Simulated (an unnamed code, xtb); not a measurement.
One start relaxed at several levels (xtb for GFN2-xTB, else the unnamed code in def2-TZVPD; correlated levels with the program's default frozen cores; the unnamed code runs restricted): [GaH2Cl2]−, start shape: square pyramidal with the centre at the apex.

```xyz
5

Ga     0.0654     0.5147     0.3720
H     -0.1976     1.0893    -0.9594
H     -1.3954     0.3368     0.2924
Cl    -0.1132    -1.5213     1.0638
Cl     1.6406    -0.4195    -0.7689
```
Charge -1, spin multiplicity 1.

MP2 started from a stationary point reached with PBE0/def2-TZVPD. The start has about Cs symmetry, which a relaxation tends to keep; saddle points are then followed down their imaginary modes, and whether a run stops on one can hang on numerical noise. Bonds are judged by distance (1.2 times the sum of covalent radii, 1.32 for bridging hydrogen, 1.5 where pieces are held stiffly; atoms across a flat four-ring of two O, N, S or halogen bridges, and doubly bridged s-block atoms, are not joined).

```
level            first stationary point  lowering from it (kcal/mol)                                                   final structure  point group  Cl–Ga bonds (Å)  Ga–H bonds (Å)  lowest mode (cm⁻¹)  rough cost (core-s, shared machine)
--------  -----------------------------  ---------------------------  ----------------------------------------------------------------  -----------  ---------------  --------------  ------------------  -----------------------------------
GFN2-xTB  first-order saddle, 484i cm⁻¹                         32.4                                           same bonds, tetrahedral          C2v            2.142           1.575                 121                                    -
PBE       first-order saddle, 563i cm⁻¹                         41.3  same bonds, four-coordinate with largest angles of 121° and 107°          C2v            2.292           1.596                 114                                  100
PBE0      first-order saddle, 589i cm⁻¹                         44.1                                           same bonds, tetrahedral          C2v            2.270           1.588                 120                                  300
MP2       first-order saddle, 615i cm⁻¹                         47.0                                           same bonds, tetrahedral          C2v            2.264           1.578                 124       500 (from a pre-relaxed start)
```
